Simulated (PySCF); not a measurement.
Ge(H)(Cl)2(vinyl) (C2H4Cl2Ge), SMILES [Cl][GeH]([Cl])[CH]=C. Heavy atoms are numbered as in [GeH:1]([Cl:2])([Cl:3])[CH:4]=[CH2:5]. Hydrogens are named by the atom that carries them.

The structure is a stationary point at r2SCAN-D4/def2-SVP. The structure was generated by enumeration, and PubChem lists no compound with its InChIKey, so it may never have been made. The values are those of a single conformer.

Calculation: PBE/def2-TZVP (PySCF).

Atomic charges (e), one atom of each kind:

```
atom         IAO  meta-Löwdin
---------  -----  -----------
Ge1 (GeH)   0.82            ?
Cl2        -0.29            ?
C4 (CH)    -0.40        -0.31
C5 (CH2)   -0.26        -0.20
H on Ge1   -0.07        -0.04
H on C4     0.17            ?
H on C5     0.16         0.13
```

**Question.** Some entries are withheld; supply them. (The exact figures need the calculation; the answer reports its results.)

**Answer.** 
- Ge1 (GeH), meta-Löwdin: 0.73
- Cl2, meta-Löwdin: -0.29
- H on C4, meta-Löwdin: 0.14
